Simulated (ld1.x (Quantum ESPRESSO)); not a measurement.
## Building the PAW potential for Mo (Z = 42) (Wu–Cohen, scalar-relativistic).

* Element: Mo
* Generator: ld1.x (Quantum ESPRESSO) 7.5
* Type: PAW
* Functional: Wu–Cohen
* Relativity: scalar-relativistic
* Frozen core: [Kr]
* Valence charge: 6
* Reference configuration: 4d5 5s0 5p1
* Partial waves: 5s (bound, empty): rcut 2.55, rcutus 3.10 bohr; 5s channel at 0.85 Ry: rcut 2.55, rcutus 3.10 bohr; 5p (bound): rcut 2.35, rcutus 2.74 bohr; 5p channel at 0.45 Ry: rcut 2.35, rcutus 2.74 bohr; 4d (bound): rcut 1.60, rcutus 1.95 bohr; 4d channel at 0.15 Ry: rcut 1.60, rcutus 1.95 bohr
* Local potential: all-electron potential smoothed inside 1.90 bohr (lloc = -1)
* Core correction: Bessel-smoothed model core inside 1.95 bohr
* Augmentation charge: BESSEL, radius 1.80 bohr

All-electron outer shells of the reference configuration (Wu–Cohen, scalar-relativistic, ld1.x):

| shell | level (eV) | outermost node (bohr) | outermost maximum (bohr) |
| --- | --- | --- | --- |
| 4s | -65.70 | 0.51 | 0.99 |
| 4p | -39.84 | 0.52 | 1.06 |
| 4d | -5.03 | 0.53 | 1.38 |
| 5s | -5.01 | 1.34 | 2.89 |
| 5p | -1.71 | 1.54 | 3.95 |

Results:

- Cutoffs needed: 30 Ry and 40 Ry (the cutoffs (Ry, on a coarse ladder) from which the occupation-weighted sum of valence levels, in a spherical-Bessel basis at the reference potential, stays within 10 and 1 mRy of its value at 400 Ry)
- Ghost test: ghost states, extra bound levels that the all-electron valence spectrum of the same l lacks: s at -47.9 eV, p at -27.6 eV; a true bound ghost makes a file unfit for plane-wave use (spherical-Bessel basis up to 400 Ry, 20 bohr box)
- Largest excitation error: -1586 meV (all-electron minus pseudo) for 4d2 5s0 5p0, out of 7 test configurations
- Lowest eigenvalue of the overlap operator: 0.29 (s channel)

Generation and tests took about 2.2 s on one core of a shared server CPU.
